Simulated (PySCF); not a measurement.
## A survey of $^{15}$N NMR shifts

[PySCF 2.14: GFN2-xTB geometry; GIAO PBE0/pcSseg-1 shieldings; no solvent model; relativity neglected; one averaged value for each set of equivalent atoms; a single conformation]

Shieldings were converted by a linear fit to measured shifts: $^{15}$N: δ = -148.07 − 0.921σ (rms 6.3 ppm, 71 shifts vs CH3NO2, solution or neat liquid). A few per cent of atoms miss by over 2 rms, more outside the fitted compound classes.

Q: Give the $^{15}$N shifts of `C/C=N\COC=O`, `CO[Si@H](O)n1ccc(O)c1`, `C=N/N=C(\CC)C(F)(F)F`, `CN(C)C/P=P/N(C)C`.

A: 
```
                                                           compound                    environment  δ (ppm)
                                                        C/C=N\COC=O                 imine nitrogen    -57.4
                                              CO[Si@H](O)n1ccc(O)c1     pyrrole-type ring nitrogen   -229.9
[CH2:1]=[N:2]/[N:3]=[C:4](\[CH2:5][CH3:6])[C:7]([F:8])([F:9])[F:10]             N2: imine nitrogen    -37.4
[CH2:1]=[N:2]/[N:3]=[C:4](\[CH2:5][CH3:6])[C:7]([F:8])([F:9])[F:10]             N3: imine nitrogen    -46.7
     [CH3:1][N:2]([CH3:3])[CH2:4]/[P:5]=[P:6]/[N:7]([CH3:8])[CH3:9]  N7: nitrogen bonded to 2 C, P   -276.1
     [CH3:1][N:2]([CH3:3])[CH2:4]/[P:5]=[P:6]/[N:7]([CH3:8])[CH3:9]             N2: amine nitrogen   -357.1
```

Cost: 4 timed runs behind this (PBE0/pcSseg-1 NMR shielding; inputs of 14 to 23 atoms) took 29 to 81 s of wall time each, on one thread of various Arm Neoverse processors. The hosts were shared with other jobs.
